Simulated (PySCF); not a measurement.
Input for PySCF, for SeCl2 with one Se–Cl bond stretched to 1.6 times its length:
```python
from pyscf import gto, scf, dft

mol = gto.M(
    atom='''
Se    0.00136488    0.00124916    0.68646471
Cl    1.66531490    2.01438178   -1.51721003
Cl   -1.04406340   -1.26195537   -0.68209743
''',
    basis='def2-sv(p)',
    verbose=4,
)

mf = dft.RKS(mol)
mf.xc = 'pbe0'
mf.kernel()
```

**Question.** What does this run give for the number of basis functions, dipole moment, HOMO energy, HOMO-LUMO gap?

**Answer.** 
The number of basis functions is 68 and the dipole moment is 3.58 D. The HOMO energy comes out as -7.80 eV and the HOMO-LUMO gap is 1.64 eV. These values belong to the stretched geometry and a spin-restricted singlet, not to SeCl2 at equilibrium. A broken-symmetry (unrestricted) solution, which may lie lower at such a bond length, was not tried.
